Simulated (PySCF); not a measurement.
Be (SMILES [Be+]), charge +1, doublet.

Input for PySCF:
```python
from pyscf import gto, scf, dft, solvent

mol = gto.Mole()
mol.atom = '''
    Be    0.000000    0.000000    0.000000
'''
mol.basis = 'def2-svp'
mol.charge = 1
mol.spin = 1
mol.verbose = 3
mol.build()

mf = dft.UKS(mol)
mf.xc = 'b3lyp'
mf = mf.PCM()
mf.with_solvent.method = 'IEF-PCM'
mf.with_solvent.eps = 32.613
mf.kernel()
mf.analyze()
```

**Question.** Give the number of basis functions at the level B3LYP/def2-SVP, IEF-PCM(methanol) (PySCF).

**Answer.** 9

**Question.** What <S^2> does B3LYP/def2-SVP, IEF-PCM(methanol) give?

**Answer.** 0.750

**Question.** What is the computed total energy (B3LYP/def2-SVP, IEF-PCM(methanol))?

**Answer.** -14.465621 Ha

**Question.** Predict the HOMO energy from B3LYP/def2-SVP, IEF-PCM(methanol).

**Answer.** -7.57 eV

These values belong to the state on which the SCF converged, which isn't shown to be the lowest.
